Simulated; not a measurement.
The fermium ion Fm+, 99 electrons, occupied as [Rn] 5f9.5 6d2.5 7s1 (fractional occupations, a model configuration).

Calculated with a radial shooting solver on a logarithmic mesh with Libxc functionals: Dirac Kohn-Sham, PBE, spin-unpolarised, spherical densities, finite nucleus; open shells are shared between the two j in proportion to 2j + 1; Fermi nuclear charge, rms radius 5.89 fm (estimated from 0.836 A^(1/3) + 0.57 fm).

Energy parts (Ry):
total: -69760.0846
kinetic: 89782.5039
electron-nucleus: -183993.9019
Hartree: 25571.0353
exchange-correlation: -1119.7219

Orbitals (lengths in bohr, moments of r in powers of bohr; <r^-3> diverges for s and p1/2):
| orbital | occ. | eigenvalue (Ry) | <r^-3> |
|---|---|---|---|
| 1s1/2 | 2 | -10448.38 | - |
| 2s1/2 | 2 | -2017.306 | - |
| 2p1/2 | 2 | -1954.089 | - |
| 2p3/2 | 4 | -1524.418 | 48050 |
| 3s1/2 | 2 | -523.5222 | - |
| 3p1/2 | 2 | -493.8971 | - |
| 3p3/2 | 4 | -392.7561 | 12370 |
| 3d3/2 | 4 | -346.0440 | 2220 |
| 3d5/2 | 6 | -326.6104 | 1619 |
| 4s1/2 | 2 | -140.6773 | - |
| 4p1/2 | 2 | -126.8337 | - |
| 4p3/2 | 4 | -99.37460 | 3420 |
| 4d3/2 | 4 | -77.49324 | 586.6 |
| 4d5/2 | 6 | -72.61752 | 415.0 |
| 4f5/2 | 6 | -43.79051 | 107.6 |
| 4f7/2 | 8 | -42.43599 | 99.53 |
| 5s1/2 | 2 | -33.45189 | - |
| 5p1/2 | 2 | -27.71477 | - |
| 5p3/2 | 4 | -20.58237 | 883.9 |
| 5d3/2 | 4 | -12.15422 | 130.7 |
| 5d5/2 | 6 | -11.08996 | 90.81 |
| 5f5/2 | 4.07143 | -1.79124 | 13.60 |
| 5f7/2 | 5.42857 | -1.62796 | 12.24 |
| 6s1/2 | 2 | -5.58927 | - |
| 6p1/2 | 2 | -3.81328 | - |
| 6p3/2 | 4 | -2.60389 | 139.9 |
| 6d3/2 | 1 | -0.73888 | 9.700 |
| 6d5/2 | 1.5 | -0.66369 | 6.209 |
| 7s1/2 | 1 | -0.84322 | - |

The highest occupied level is 6d5/2 at -9.030 eV. The electron density at the nucleus is 1.218e+07 e/bohr^3. The density falls to 0.001 e/bohr^3 at r = 4.58 bohr.

Cost: the calculation behind this took 0.23 s (wall time) on one thread (processor not recorded).
